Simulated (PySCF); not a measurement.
A GIAO shielding run with PySCF (density fitting, scalar relativity only through the core potential, gas phase) on `CC[N](C)(C)->[In]([Cl])([Cl])[Cl]`, C4H11Cl3InN:

```
$ OMP_NUM_THREADS=1 python probes_run.py task.json out

{"job": {"kind": "nmr", "xc": "wB97X-D", "basis": {"default": "pcSseg-1", "In": "def2-TZVP"}, "pop": false}, "charge": 0, "multiplicity": 1}
In     0.285641     0.055229    -2.128854
N      0.399407    -0.140909     0.149465
C      1.375928    -1.208765     0.409320
C      0.888823     1.143487     0.665588
C     -0.910061    -0.536244     0.721210
C     -2.020283     0.480042     0.565231
H      1.537171    -1.327325     1.494539
H      2.327166    -0.966129    -0.083276
H      0.995455    -2.152807    -0.005290
H      0.215015     1.954027     0.359323
H      0.965009     1.119741     1.766737
H      1.881383     1.340731     0.237180
H     -1.190395    -1.473383     0.216627
H     -0.749830    -0.769448     1.791035
H     -2.959363     0.029604     0.916547
H     -2.165219     0.782666    -0.482319
H     -1.848046     1.389675     1.158196
Cl     2.600272     0.210670    -2.570024
Cl    -0.907942     2.041755    -2.528038
Cl    -0.857713    -1.958459    -2.553866
```

Hardware: 1 thread of an Intel Xeon, shared host.

Task: How large is the calculation?

Result: 114 electrons, 262 basis functions and 1402 auxiliary functions.

Task: How long does it take, and how much memory does it need?

Result: 4.5 min of wall time, with 14 SCF cycles and 6 response iterations; peak memory 1.6 GiB. Times on a shared host scatter by some tens of per cent.

Task: And these other runs on the same molecule and hardware: GIAO shielding at PBE0/pcSseg-1 (def2-TZVP on In)?

Result: PBE0/pcSseg-1 (def2-TZVP on In): 262 functions, 3.9 min.
